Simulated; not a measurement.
All-electron atom: Es in [Rn] 5f11 7s2 (the NIST ground configuration). Method: Dirac Kohn-Sham, LDA (Slater exchange, Perdew-Wang correlation), spin-unpolarised, spherical densities, point nucleus; open shells fill j = l - 1/2 first; computed with a radial shooting solver on a logarithmic mesh with Libxc functionals.

Radial electron density D(r) = 4 pi r^2 rho(r):

```
   r/bohr * D(r) (the largest magnitude, 195, reaches the edge; | marks zero)
0.0006014 |    *
0.0007114 |      *
0.0008349 |       *
0.0009876 |         *
 0.001168 |           *
 0.001382 |             *
 0.001622 |                *
 0.001918 |                   *
 0.002269 |                       *
 0.002685 |                           *
  0.00315 |                               *
 0.003727 |                                   *
 0.004409 |                                      *
 0.005215 |                                         *
  0.00612 |                                           *
 0.007239 |                                            *
 0.008564 |                                            *
  0.01013 |                                           *
  0.01189 |                                         *
  0.01406 |                                       *
  0.01664 |                                      *
  0.01968 |                                        *
  0.02328 |                                           *
  0.02732 |                                                *
  0.03232 |                                                    *
  0.03823 |                                                      *
  0.04522 |                                                    *
  0.05307 |                                               *
  0.06277 |                                            *
  0.07426 |                                             *
  0.08784 |                                                  *
   0.1031 |                                                     *
   0.1219 |                                                   *
   0.1442 |                                           *
   0.1706 |                                   *
   0.2002 |                                   *
   0.2369 |                                       *
   0.2802 |                                       *
   0.3315 |                               *
    0.389 |                     *
   0.4601 |               *
   0.5443 |             *
   0.6439 |             *
   0.7617 |           *
   0.8939 |        *
    1.057 |      *
    1.251 |    *
     1.48 |  *
    1.736 | *
    2.054 |*
     2.43 |*
    2.874 *
    3.373 *
     3.99 *
     4.72 *
    5.583 *
    6.552 *
    7.751 *
    9.169 *
    10.85 *
    12.73 *
```

D(r) has 4 maxima, at r = 0.00760, 0.0376, 0.106, 0.259 bohr, and minima at 0.0162, 0.0664, 0.186 bohr, inside which lie 2.12, 10.80, 30.26 electrons.

The calculation behind this took 0.34 s on one thread (processor not recorded).
